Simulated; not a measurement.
`[CH3][Y]([F])[F]`. Total charge 0; spin multiplicity 1. Y: def2 effective core potential. The geometry is a stationary point of PBE0-D4/def2-TZVP.

```xyz
7

C     0.717    0.418    0.687
Y    -0.750   -0.772   -0.711
F    -2.661   -0.758   -0.143
F    -0.265   -0.764   -2.645
H     1.343    1.129    0.131
H     0.198    0.992    1.464
H     1.418   -0.244    1.217
```

Question: What is the dipole moment at PBE/def2-TZVPP? (An estimate is asked.)

Answer: The calculation gave: 2.78 D, with components (1.11, -2.32, 1.06) D in this frame, pointing from negative to positive charge.

Question: And with r2SCAN, B3LYP, ωB97M-V? (An estimate is asked.)

Answer: The calculation gave: r2SCAN 2.91 D, B3LYP 2.92 D, ωB97M-V 2.97 D.

Question: Give the Mulliken charges with PBE, r2SCAN, ωB97M-V in def2-TZVPP. (An estimate is asked.)

Answer: Computed: 
| atom | PBE | r2SCAN | ωB97M-V |
| --- | --- | --- | --- |
| C1 | -0.66 | -0.59 | -0.71 |
| Y2 | 1.21 | 1.33 | 1.27 |
| F3 | -0.43 | -0.49 | -0.47 |
| F4 | -0.43 | -0.49 | -0.47 |
| H5 | 0.11 | 0.08 | 0.13 |
| H6 | 0.10 | 0.08 | 0.13 |
| H7 | 0.10 | 0.07 | 0.12 |

B3LYP here is the variant with VWN-RPA as its local correlation; programs differ in this.

Wall times of runs on this molecule (7 atoms): PBE0-D4/def2-TZVPP single point, 1.4 s; B97M-V/def2-TZVPP single point, 3.9 s; wB97M-V/def2-TZVPP single point, 5.5 s; PBE0-D4/def2-TZVP relaxation, 13 s; PBE0-D4/def2-TZVP vibrational analysis, 35 s. They ran on 4 threads (processor not recorded). The program was a development build.
